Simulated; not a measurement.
The numbers below are computed, except where a source is named.
Ionisation ladder of iron, from Fe22+ to Fe25+. Each ion is in the ground configuration listed by NIST, and IE = E(next ion) - E(this ion), with E = 0 for the bare nucleus. Level of theory: Dirac Kohn-Sham, exchange-only PBE, spin-unpolarised, spherical densities, finite nucleus; Fermi nuclear charge, rms radius 3.7377 fm (a radial shooting solver on a logarithmic mesh with Libxc functionals).

species  configuration  E (hartree)  IE, Delta-SCF (eV)  -e(HOMO) (eV)   HOMO  <r> HOMO (bohr)  IE, NIST (eV)       kind  error (eV)
Fe22+         [He] 2s2   -812.34803              1953.1         1907.5  2s1/2            0.242           1950  semi-emp.        +2.7
Fe23+         [He] 2s1   -740.57286              2042.2         1998.3  2s1/2            0.240         2045.8     theory        -3.6
Fe24+             [He]   -665.52513              8869.7         8672.6  1s1/2           0.0579         8828.2     theory       +41.6
Fe25+              1s1   -339.56826              9240.1         9064.4  1s1/2           0.0572         9277.7     theory       -37.6

Reference values: NIST Atomic Spectra Database (exp. = measured, semi-emp. = semi-empirical, theory = theoretical value adopted there). Errors are taken from the NIST values before rounding. The ionisation energy per charge of the ion left behind rises most, in proportion, at Fe24+ ([He]), from 85.090 to 354.79 eV. Spin polarisation and multiplet splitting are left out, so open shells lie too high by an amount that depends on their filling.

Beside tabulated values, note that spin-unpolarised runs miss the spin-polarisation part of the exchange energy of open shells.

Run times: 4 timed runs behind this took 0.02 to 0.03 s of wall time each, on one thread (processor not recorded).
